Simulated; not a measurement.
Reaction (redistribution): `B[S][GaH][SiH3]` + `OCS[SiH3]` → `[SiH3][S][GaH][SiH3]` + `BSCO`

Program: an electronic-structure code. Geometries: PBE0-D4/def2-TZVP. ΔE: electronic, gas phase. CCSD(T)/CBS is the MP2 limit (def2-TZVPP, def2-QZVPP) plus CCSD(T) − MP2 in def2-TZVPP, frozen cores. Functionals use def2-TZVPP. B3LYP here is the variant with VWN-RPA as its local correlation; programs differ in this. HSE06 is defined as in plane-wave codes. For Ga outer-core shells are correlated without core-valence functions, which leaves a few kJ/mol of doubt a bond. Scalar relativity is left out up to krypton. Each species was taken in one conformer, which may not be the lowest.

```json
{"level": "LDA (SPW92)", "ΔE (kJ/mol)": "-31.0", "difference from CCSD(T)/CBS": "-1.7"}
{"level": "PBE-D4", "ΔE (kJ/mol)": "-29.9", "difference from CCSD(T)/CBS": "-0.6"}
{"level": "revPBE-D4", "ΔE (kJ/mol)": "-28.1", "difference from CCSD(T)/CBS": "1.2"}
{"level": "BLYP-D4", "ΔE (kJ/mol)": "-28.9", "difference from CCSD(T)/CBS": "0.4"}
{"level": "PBE0-D4", "ΔE (kJ/mol)": "-29.1", "difference from CCSD(T)/CBS": "0.2"}
{"level": "B3LYP-D4", "ΔE (kJ/mol)": "-28.6", "difference from CCSD(T)/CBS": "0.7"}
{"level": "r2SCANh-D4", "ΔE (kJ/mol)": "-30.2", "difference from CCSD(T)/CBS": "-0.9"}
{"level": "r2SCAN0-D4", "ΔE (kJ/mol)": "-29.6", "difference from CCSD(T)/CBS": "-0.3"}
{"level": "HSE06-D4", "ΔE (kJ/mol)": "-29.3", "difference from CCSD(T)/CBS": "0.0"}
{"level": "BHLYP-D4", "ΔE (kJ/mol)": "-28.5", "difference from CCSD(T)/CBS": "0.8"}
{"level": "CAM-B3LYP-D4", "ΔE (kJ/mol)": "-28.9", "difference from CCSD(T)/CBS": "0.4"}
{"level": "ωB97X-V", "ΔE (kJ/mol)": "-27.5", "difference from CCSD(T)/CBS": "1.8"}
{"level": "B2PLYP", "ΔE (kJ/mol)": "-30.0", "difference from CCSD(T)/CBS": "-0.7"}
{"level": "PBE", "ΔE (kJ/mol)": "-31.3", "difference from CCSD(T)/CBS": "-2.0"}
{"level": "revPBE", "ΔE (kJ/mol)": "-32.1", "difference from CCSD(T)/CBS": "-2.8"}
{"level": "BLYP", "ΔE (kJ/mol)": "-32.0", "difference from CCSD(T)/CBS": "-2.7"}
{"level": "PBE0", "ΔE (kJ/mol)": "-30.3", "difference from CCSD(T)/CBS": "-1.0"}
{"level": "B3LYP", "ΔE (kJ/mol)": "-30.9", "difference from CCSD(T)/CBS": "-1.6"}
{"level": "r2SCANh", "ΔE (kJ/mol)": "-30.6", "difference from CCSD(T)/CBS": "-1.3"}
{"level": "r2SCAN0", "ΔE (kJ/mol)": "-30.1", "difference from CCSD(T)/CBS": "-0.8"}
{"level": "HSE06", "ΔE (kJ/mol)": "-30.4", "difference from CCSD(T)/CBS": "-1.1"}
{"level": "BHLYP", "ΔE (kJ/mol)": "-29.6", "difference from CCSD(T)/CBS": "-0.3"}
{"level": "CAM-B3LYP", "ΔE (kJ/mol)": "-30.1", "difference from CCSD(T)/CBS": "-0.8"}
{"level": "LC-ωPBE", "ΔE (kJ/mol)": "-29.6", "difference from CCSD(T)/CBS": "-0.3"}
{"level": "RPA@PBE/def2-TZVPP", "ΔE (kJ/mol)": "-27.9", "difference from CCSD(T)/CBS": "1.4"}
{"level": "HF/def2-SVP", "ΔE (kJ/mol)": "-28.4", "difference from CCSD(T)/CBS": "0.9"}
{"level": "MP2/def2-SVP", "ΔE (kJ/mol)": "-29.2", "difference from CCSD(T)/CBS": "0.1"}
{"level": "CCSD/def2-SVP", "ΔE (kJ/mol)": "-29.3", "difference from CCSD(T)/CBS": "0.0"}
{"level": "CCSD(T)/def2-SVP", "ΔE (kJ/mol)": "-29.9", "difference from CCSD(T)/CBS": "-0.6"}
{"level": "HF/def2-TZVPP", "ΔE (kJ/mol)": "-28.5", "difference from CCSD(T)/CBS": "0.8"}
{"level": "MP2/def2-TZVPP", "ΔE (kJ/mol)": "-28.5", "difference from CCSD(T)/CBS": "0.8"}
{"level": "SCS-MP2/def2-TZVPP", "ΔE (kJ/mol)": "-28.1", "difference from CCSD(T)/CBS": "1.2"}
{"level": "CCSD/def2-TZVPP", "ΔE (kJ/mol)": "-28.1", "difference from CCSD(T)/CBS": "1.2"}
{"level": "CCSD(T)/def2-TZVPP", "ΔE (kJ/mol)": "-28.3", "difference from CCSD(T)/CBS": "1.0"}
{"level": "HF/def2-QZVPP", "ΔE (kJ/mol)": "-28.5", "difference from CCSD(T)/CBS": "0.8"}
{"level": "MP2/def2-QZVPP", "ΔE (kJ/mol)": "-29.0", "difference from CCSD(T)/CBS": "0.3"}
{"level": "SCS-MP2/def2-QZVPP", "ΔE (kJ/mol)": "-28.5", "difference from CCSD(T)/CBS": "0.8"}
{"level": "HF/CBS(def2)", "ΔE (kJ/mol)": "-28.5", "difference from CCSD(T)/CBS": "0.8"}
{"level": "MP2/CBS(def2)", "ΔE (kJ/mol)": "-29.5", "difference from CCSD(T)/CBS": "-0.2"}
{"level": "CCSD/CBS(def2)", "ΔE (kJ/mol)": "-29.0", "difference from CCSD(T)/CBS": "0.3"}
{"level": "CCSD(T)/CBS", "ΔE (kJ/mol)": "-29.3", "difference from CCSD(T)/CBS": "0"}
```

Largest T1 diagnostic among the species: 0.014.

Leaving LDA and LC-ωPBE aside and taking each functional with its dispersion term where it has one, the values, not all of them listed here, spread over 3.1 kJ/mol, from r2SCAN-D4 to ωB97X-V.

CCSD(T)/CBS has its own doubt, a few kJ/mol and more with outer-core shells, so smaller differences from it don't rank the levels.

Wall-clock times of runs on species here (9 to 11 atoms): revPBE-D4/def2-TZVPP single point (4 runs), 2.1 to 3.8 s each on 2 to 4 threads; PBE-D4/def2-TZVPP single point (4 runs), 2.5 to 5.5 s each on 2 to 4 threads; CAM-B3LYP-D4/def2-TZVPP single point (4 runs), 3.4 to 8.5 s each on 2 to 4 threads; r2SCAN0-D4/def2-TZVPP single point (4 runs), 5.5 to 10 s each on 2 to 4 threads; MP2/def2-QZVPP single point (4 runs), 18 to 29 s each on 2 to 4 threads, plus one NVIDIA H100 GPU for one of the runs; PBE0-D4/def2-TZVP vibrational analysis (4 runs), 69 s to 3 min each on 2 to 4 threads, plus one NVIDIA H100 GPU for one of the runs. They ran on various AMD EPYC and Arm Neoverse processors. The hosts and some GPUs were shared, and the program was a development build.
